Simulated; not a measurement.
Reactions of CH6BFOSi, SMILES `B[SiH2]C(O)F`.

Gas-phase electronic energies from the program, PBE0-D4/def2-TZVP geometries. CCSD(T)/CBS is the MP2 limit (def2-TZVPP, def2-QZVPP) plus CCSD(T) − MP2 in def2-TZVPP, frozen cores. This one scheme is used for every species. Double bonds are as drawn, so ΔE can hold a change between cis and trans. Each species was taken in one conformer, which may not be the lowest. Close contacts that the SMILES don't draw, and that count in the energies: N···B 1.97 Å in `B/C=N\BF`; O···B 1.66 Å in `BC(O)O`; B···O 1.72 Å in `BOC(B)O`.

Task: Order these by ΔE at CCSD(T)/CBS, lowest first. (An estimate is asked.)
A. `B[SiH2]C(O)F` + `CN[SiH2]N` → `BN(C)[SiH2]N` + `OC(F)[SiH3]`
B. `B[SiH2]C(O)F` + `CB/C=C/O` → `B[SiH2]/C=C/O` + `CBC(O)F`
C. `B[SiH2]C(O)F` + `O=C=CS` → `OC(F)[SiH2]S` + `BC=C=O`
D. `B[SiH2]C(O)F` + HCl → `B[SiH2]Cl` + `OCF`
E. `B[SiH2]C(O)F` + `F[CH]1[NH][AlH]1` → `B[SiH2][CH]1[NH][AlH]1` + `OC(F)F`
F. `B[SiH2]C(O)F` + `N/C=N/BF` → `N[SiH2]C(O)F` + `B/C=N\BF`
G. `B[SiH2]C(O)F` + `C[SiH](N)Cl` → `B[SiH2][SiH](C)N` + `OC(F)Cl`
H. `B[SiH2]C(O)F` + `BC(O)O` → `BOC(B)O` + `OC(F)[SiH3]`

Result: C (-2.37 eV), A (-1.69 eV), H (-1.46 eV), D (-1.26 eV), F (-0.72 eV), E (-0.63 eV), B (+0.27 eV), G (+1.39 eV).

Largest T1 diagnostic: 0.017, for `BC=C=O`.

Wall-clock times of runs on species here (2 to 12 atoms): CCSD(T)/def2-QZVPP single point, 0.95 s on 2 threads; PBE0-D4/def2-TZVP vibrational analysis (17 runs), 1.5 s to 2.6 min each on 2 to 4 threads, plus one NVIDIA H100 GPU for one of the runs. They ran on various AMD EPYC, Arm Neoverse and Intel Xeon processors (where recorded). Some hosts and some GPUs were shared, and the program was a development build.
